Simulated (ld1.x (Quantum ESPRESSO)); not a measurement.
**Logarithmic derivatives: americium, TM**

ld1.x (Quantum ESPRESSO) 7.5 input, shortened:

```
&input
   title='Am', zed=95., rel=1, dft='BLYP', iswitch=3,
   config='[Rn] 5f6 6d1 7s1.5 7p0.5'
 /
 &inputp
   pseudotype=2, tm=.true., lloc=2,
   nlcc=.true., new_core_ps=.true.
 /
3
6S  1  0   2.00   0.00  1.55  1.55  0.0
6P  2  1   6.00   0.00  2.45  2.45  0.0
6D  3  2   1.00   0.00  3.60  3.60  0.0
 &test
   configts(1)='6s2 6p6 6d1 7s1.5 7p0.5'
 /
```

Occupied shells without a wave of their own: 7p, 7s. They enter only through the test configuration that unscreens the potential, and ld1.x also counts them in the model core charge.

The phase is arctan(r·u′/u) with u = r·R(r), unwrapped; energies in Ry, scanned from -6 to 5 Ry. A pole is an energy at which the radial function vanishes at the test radius. The pseudo phase is shifted by a multiple of π to meet the all-electron one at the reference energy, and phase errors are pseudo minus all-electron; the curves can meet again beyond the range given. Levels narrower than the energy grid can be missing from the lists of poles.

Task: For each channel, where are the poles, and over which energies does the pseudopotential scatter like the atom?

Result:

| channel | radius (bohr) | reference energy (Ry) | poles, all-electron | poles, pseudo | unbroken range about the reference energy with phases within 0.05 rad | phase error 1 Ry above the reference energy (rad) |
| --- | --- | --- | --- | --- | --- | --- |
| s | 3.92 | -4.01 | 0.43, 4.55 | 0.01, 1.87 | below -0.9 | -0.000 |
| p | 3.92 | -1.90 | -1.88, 1.46 | -1.88, 1.32 | below -0.1 | -0.001 |
| d | 3.92 | -0.19 | 0.11, 3.15 | 0.11, 3.04 | below 1.3 | -0.003 |

The potential misses its own reference levels by up to 1.2 eV, so it is not fit for use. ld1.x takes every shell without a wave as core, so the model core holds the 7p, 7s electrons as well and exchange and correlation see them twice. This cancels in the reference configuration, but the file is broken for other ones, and its errors say nothing about a proper core correction.

Phases in the p channel:

```
E (Ry)  all-electron  pseudo
 -6.00         1.463   1.463
 -5.48         1.457   1.457
 -4.96         1.451   1.451
 -4.44         1.443   1.443
 -3.92         1.433   1.433
 -3.40         1.421   1.421
 -2.88         1.405   1.405
 -2.36         1.376   1.376
 -1.84        -1.677  -1.677
 -1.32        -1.805  -1.805
 -0.80        -1.898  -1.899
 -0.28        -2.167  -2.184
  0.24        -3.749  -3.864
  0.76        -4.518  -4.550
  1.28        -4.679  -4.704
  1.80        -4.764  -4.796
  2.32        -4.845  -4.909
  2.84        -4.985  -5.274
  3.36        -5.644  -7.277
  3.88        -7.417  -7.678
  4.40        -7.685  -7.779
  4.92        -7.771  -7.833
```

The calculation behind this took 2.1 s on one thread (processor not recorded).
